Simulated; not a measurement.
Consider the formal exchange of groups at the Si–C bond: `C#COC[SiH3]` + `[CH2]1[NH][GeH2]1` → `[SiH3][CH]1[NH][GeH2]1` + `C#COC`.

Program: an electronic-structure code. Geometries: PBE0-D4/def2-TZVP. ΔE: electronic, gas phase. CCSD(T)/CBS adds triple-zeta CCSD(T) − MP2 to the extrapolated MP2 energy (def2 sets, frozen cores). This one scheme is used for every species. Functionals use def2-TZVPP. B3LYP here is the variant with VWN-RPA as its local correlation; programs differ in this. HSE06 is defined as in plane-wave codes. For Ge outer-core shells are correlated without core-valence functions, which leaves a few kJ/mol of doubt a bond. Scalar relativity is left out up to krypton. One conformer a species, not always the lowest.

| level | ΔE (kcal/mol) | difference from CCSD(T)/CBS |
| --- | --- | --- |
| LDA (SPW92) | -4.9 | 1.8 |
| PBE-D4 | -5.3 | 1.4 |
| revPBE-D4 | -5.3 | 1.4 |
| BLYP-D4 | -5.3 | 1.4 |
| r2SCAN-D4 | -5.6 | 1.1 |
| B97M-V | -6.2 | 0.5 |
| PBE0-D4 | -5.8 | 0.9 |
| B3LYP-D4 | -5.7 | 1.0 |
| r2SCANh-D4 | -5.8 | 0.9 |
| r2SCAN0-D4 | -6.0 | 0.7 |
| HSE06-D4 | -5.8 | 0.9 |
| BHLYP-D4 | -6.5 | 0.2 |
| CAM-B3LYP-D4 | -5.6 | 1.1 |
| ωB97X-V | -5.7 | 1.0 |
| ωB97M-V | -5.7 | 1.0 |
| B2PLYP | -6.1 | 0.6 |
| PBE-QIDH | -6.6 | 0.1 |
| PBE | -5.1 | 1.6 |
| revPBE | -5.1 | 1.6 |
| BLYP | -4.9 | 1.8 |
| r2SCAN | -5.6 | 1.1 |
| PBE0 | -5.6 | 1.1 |
| B3LYP | -5.4 | 1.3 |
| r2SCAN0 | -6.0 | 0.7 |
| HSE06 | -5.7 | 1.0 |
| BHLYP | -6.0 | 0.7 |
| CAM-B3LYP | -5.4 | 1.3 |
| LC-ωPBE | -5.6 | 1.1 |
| MP2/def2-SVP | -7.8 | -1.1 |
| CCSD(T)/def2-SVP | -7.1 | -0.4 |
| HF/def2-TZVPP | -6.8 | -0.1 |
| MP2/def2-TZVPP | -7.2 | -0.5 |
| SCS-MP2/def2-TZVPP | -7.0 | -0.3 |
| CCSD/def2-TZVPP | -6.4 | 0.3 |
| CCSD(T)/def2-TZVPP | -6.4 | 0.3 |
| HF/def2-QZVPP | -6.7 | 0.0 |
| MP2/def2-QZVPP | -7.4 | -0.7 |
| SCS-MP2/def2-QZVPP | -7.1 | -0.4 |
| HF/CBS(def2) | -6.7 | 0.0 |
| CCSD/CBS(def2) | -6.7 | 0.0 |
| CCSD(T)/CBS | -6.7 | 0 |

Largest T1 diagnostic among the species: 0.013.

From BLYP to BHLYP (50 % exact exchange), in def2-TZVPP and without D4, ΔE moves by −1.0 kcal/mol. Leaving LDA and LC-ωPBE aside and taking each functional with its dispersion term where it has one, the values spread over 1.3 kcal/mol, from PBE-QIDH to PBE-D4.

CCSD(T)/CBS has its own doubt, a few kJ/mol and more with outer-core shells, so smaller differences from it don't rank the levels.

Wall-clock times of runs on species here (8 to 11 atoms): revPBE-D4/def2-TZVPP single point (4 runs), 2 to 2.2 s each; PBE0-D4/def2-TZVPP single point (4 runs), 2.8 to 3.8 s each; r2SCANh-D4/def2-TZVPP single point (4 runs), 4.6 to 6.5 s each; r2SCAN0-D4/def2-TZVPP single point (4 runs), 4.5 to 6.5 s each; MP2/def2-QZVPP single point (3 runs), 20 to 28 s each; PBE0-D4/def2-TZVP vibrational analysis (3 runs), 94 s to 2.6 min each. They ran on 2 to 4 threads of Arm Neoverse V1 or Arm Neoverse V2 (where recorded). Some hosts were shared with other jobs. The program was a development build.
